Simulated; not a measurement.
Consider the hydrogen abstraction from a C–H bond: `CN(C)BF` + `[OH]`• → `[CH2]N(C)BF`• + H₂O.

Gas-phase electronic energies from the program, PBE0-D4/def2-TZVP geometries. CCSD(T)/CBS adds triple-zeta CCSD(T) − MP2 to the extrapolated MP2 energy (def2 sets, frozen cores). This one scheme is used for every species. Functionals use def2-TZVPP. B3LYP here is the variant with VWN-RPA as its local correlation; programs differ in this. HSE06 is defined as in plane-wave codes. Open shells (•) are unrestricted, without spin–orbit coupling. Each species was taken in one conformer, which may not be the lowest.

(1) Is it downhill or uphill in electronic energy at CCSD(T)/CBS, and by how much? (An estimate is asked.)

(2) What do these levels give: B97M-V, r2SCANh-D4, ωB97M-V, revPBE, r2SCAN, B3LYP, HSE06, LC-ωPBE, RPA@PBE/def2-TZVPP, HF/def2-SVP, HF/def2-QZVPP, SCS-MP2/def2-QZVPP? (Best estimate.)

Largest T1 diagnostic among the species: 0.015.

## Answers

(1) The calculation gave: Downhill: ΔE = -23.8 kcal/mol.

(2) The calculation gave: B97M-V -21.3, r2SCANh-D4 -23.3, ωB97M-V -22.6, revPBE -25.3, r2SCAN -24.5, B3LYP -23.3, HSE06 -23.3, LC-ωPBE -23.4, RPA@PBE/def2-TZVPP -17.0, HF/def2-SVP -6.0, HF/def2-QZVPP -8.4, SCS-MP2/def2-QZVPP -23.1 kcal/mol.

Leaving LDA and LC-ωPBE aside and taking each functional with its dispersion term where it has one, the values, not all of them listed here, spread over 8.6 kcal/mol, from PBE-D4 to BHLYP-D4. LDA lies −7.4 kcal/mol from PBE without D4. At CCSD(T), def2-SVP lies +7.5 kcal/mol from the extrapolated value and def2-TZVPP +2.5 kcal/mol.

Wall-clock times of runs on species here (2 to 12 atoms): LC-wPBE/def2-TZVPP single point, 0.4 s on 2 threads; r2SCANh-D4/def2-TZVPP single point (4 runs), 0.4 to 7.5 s each on 2 to 4 threads; wB97M-V/def2-TZVPP single point (4 runs), 0.55 to 15 s each on 2 to 4 threads; PBE0-D4/def2-TZVP vibrational analysis (4 runs), 0.8 s to 2.6 min each on 2 to 4 threads. They ran on AMD EPYC 7R13 or Intel Xeon 6975P-C (where recorded). Some hosts were shared, so the times are rough. The program was a development build.
